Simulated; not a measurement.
Reactions of CH₈OSiSn (`[SiH3]C[O][SnH3]`).

Computed with an electronic-structure code on PBE0-D4/def2-TZVP structures; ΔE is electronic, products minus reactants. CCSD(T)/CBS adds triple-zeta CCSD(T) − MP2 to the extrapolated MP2 energy (def2 sets, frozen cores). This one scheme is used for every species. DFT in def2-TZVPP. Elements past krypton have def2 core potentials. For Br, Se, Sn outer-core shells are correlated without core-valence functions, which leaves a few kJ/mol of doubt a bond. Scalar relativity is left out up to krypton. Each species was taken in one conformer, which may not be the lowest.

```csv
reaction,ωB97M-V (eV),MP2/CBS(def2) (eV),PBE0-D4 (eV)
`[SiH3]C[O][SnH3]` + `CS[Si]O` → `CS[Si]O[SiH3]` + `C[O][SnH3]`,-1.07,-1.11,-1.01
`[SiH3]C[O][SnH3]` + `FC[SiH2][SiH3]` → `FC[SiH]([SiH3])[SiH3]` + `C[O][SnH3]`,-0.17,-0.18,-0.32
`[SiH3]C[O][SnH3]` + `O[SiH](O)Br` → `O[SiH](Br)O[SiH3]` + `C[O][SnH3]`,-1.20,-1.25,-1.13
`[SiH3]C[O][SnH3]` + `[OH][Al]([F])[SH]` → `[F][Al]([SH])[O][SiH3]` + `C[O][SnH3]`,-1.26,-1.29,-1.19
`[SiH3]C[O][SnH3]` + `N[SiH2][SeH]` → `N[SiH2][Se][SiH3]` + `C[O][SnH3]`,-0.81,-0.91,-0.86
`[SiH3]C[O][SnH3]` + H₂Se → `[SiH3]C[SeH]` + `[OH][SnH3]`,-0.62,-0.76,-0.63
`[SiH3]C[O][SnH3]` + `B[SiH](O)[SiH3]` → `B[SiH]([SiH3])O[SiH3]` + `C[O][SnH3]`,-1.20,-1.25,-1.14
`[SiH3]C[O][SnH3]` + `O[SiH2][SiH2][SiH2]Cl` → `O[SiH2][SiH2][SnH3]` + `[SiH3]CO[SiH2]Cl`,-1.31,-1.32,-1.23
`[SiH3]C[O][SnH3]` + `C=C[SiH3]` → `C=C([SiH3])C[SiH3]` + `[OH][SnH3]`,-0.76,-0.88,-0.80
```

Give the CCSD(T)/CBS values in the same order. (Estimate.)

The calculation gave: -1.09, -0.22, -1.23, -1.28, -0.85, -0.66, -1.23, -1.26, -0.77 eV.

Largest T1 diagnostic: 0.014, for `CS[Si]O[SiH3]`.

Wall-clock times of runs on species here (3 to 15 atoms): PBE0-D4/def2-TZVPP single point (22 runs), 0.56 to 5.5 s each on 2 to 4 threads, plus one NVIDIA H100 GPU for one of the runs; PBE0-D4/def2-TZVP vibrational analysis (14 runs), 4.5 s to 4.7 min each on 2 to 4 threads. They ran on various AMD EPYC, Arm Neoverse and Intel Xeon processors (where recorded). Some hosts and some GPUs were shared, and the program was a development build.
